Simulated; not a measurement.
RuCO tetraethynylporphyrin (C₂₉H₁₂N₄ORu). Charge 0, multiplicity 3. Geometry PBE-D4/def2-SVP.

Cartesian coordinates in Å:
```
C -0.557 -6.069 0.388
C -0.509 -4.840 0.300
C -0.447 -3.433 0.199
C -0.663 -2.670 1.397
C -1.077 -3.226 2.656
C -1.259 -2.164 3.519
C -0.926 -0.975 2.791
N -0.578 -1.305 1.485
C -0.884 0.333 3.338
C -1.277 0.475 4.701
C -1.621 0.599 5.873
C -0.446 1.505 2.670
C -0.299 2.795 3.279
C 0.249 3.628 2.323
C 0.404 2.843 1.129
N -0.023 1.559 1.346
C 0.866 3.355 -0.130
C 1.335 4.687 -0.163
C 1.749 5.847 -0.190
C 0.783 2.648 -1.377
C 1.003 3.240 -2.668
C 0.742 2.260 -3.605
C 0.393 1.073 -2.879
N 0.409 1.336 -1.513
C 0.144 -0.196 -3.461
C 0.172 -0.270 -4.884
C 0.191 -0.333 -6.110
C -0.086 -1.406 -2.758
C -0.218 -2.699 -3.364
C -0.323 -3.614 -2.336
C -0.284 -2.865 -1.109
N -0.145 -1.528 -1.374
H -0.592 -7.146 0.466
H -1.232 -4.293 2.845
H -1.583 -2.184 4.565
H -1.924 0.707 6.905
H -0.574 3.033 4.312
H 0.506 4.688 2.409
H 2.119 6.863 -0.214
H 1.299 4.280 -2.834
H 0.788 2.332 -4.696
H 0.207 -0.389 -7.190
H -0.221 -2.885 -4.443
H -0.439 -4.701 -2.398
Ru 0.086 -0.016 0.014
C 1.802 -0.334 0.299
O 2.939 -0.545 0.487
```

In the def2 sets Ru takes a core potential, while STO-3G treats all electrons; there is no spin–orbit coupling. Single mean-field runs in def2-SVP are fitted with def2-universal-jkfit. At HF/STO-3G the charge 0 triplet is spin-contaminated (final ⟨S²⟩ up to 6.73, 2.00 for a pure state). The order of the spin states hangs on the level: the singlet lies 1.67 eV below the triplet at PBE0-D4/def2-SVP, but 2.97 eV above it at HF/STO-3G.

(1) Estimate the α-spin orbital energies around the gap (eV) with HF/STO-3G, PBE-D4/def2-SVP, revPBE-D4/def2-SVP, r2SCAN-D4/def2-SVP, B97M-V/def2-SVP.

Results:

(1) 
| orbital | HF/STO-3G | PBE-D4/def2-SVP | revPBE-D4/def2-SVP | r2SCAN-D4/def2-SVP | B97M-V/def2-SVP |
| --- | --- | --- | --- | --- | --- |
| HOMO−5 | -8.36 | -5.52 | -5.45 | -5.77 | -5.75 |
| HOMO−4 | -8.08 | -5.44 | -5.36 | -5.63 | -5.61 |
| HOMO−3 | -7.80 | -5.43 | -5.36 | -5.62 | -5.61 |
| HOMO−2 | -6.49 | -5.42 | -5.36 | -5.59 | -5.53 |
| HOMO−1 | -5.99 | -5.29 | -5.23 | -5.54 | -5.52 |
| HOMO | -4.75 | -3.62 | -3.56 | -3.82 | -3.71 |
| LUMO | 4.51 | -3.52 | -3.44 | -3.58 | -3.50 |
| LUMO+1 | 5.59 | -2.59 | -2.52 | -2.64 | -2.52 |
| LUMO+2 | 5.75 | -2.43 | -2.32 | -2.27 | -2.19 |
| LUMO+3 | 5.85 | -0.79 | -0.72 | -0.58 | -0.44 |
| LUMO+4 | 6.76 | -0.67 | -0.57 | -0.48 | -0.40 |
| LUMO+5 | 7.09 | -0.64 | -0.54 | -0.43 | -0.30 |
| β HOMO | -4.59 | -5.30 | -5.22 | -5.47 | -5.43 |
| β LUMO | 1.41 | -4.92 | -4.84 | -4.92 | -4.93 |

Cost: 5 timed runs behind this (inputs of 47 atoms) needed 19 to 29 s of wall time each (median 24 s), on one NVIDIA H100 GPU, with 2 threads of AMD EPYC 7R13. For example: revPBE-D4/def2-SVP single point, 20 s; PBE-D4/def2-SVP single point, 24 s; B97M-V/def2-SVP single point, 26 s; r2SCAN-D4/def2-SVP single point, 29 s. Launch command: `dft run in.yaml --threads 2 --pin off --events-out ev --progress --plain --max-ram 32768MiB --backend cuda --devices 0, --max-vram 18GiB`. Each time covers all that its run computed. The hosts and some GPUs were shared with other jobs. The program was a development build.
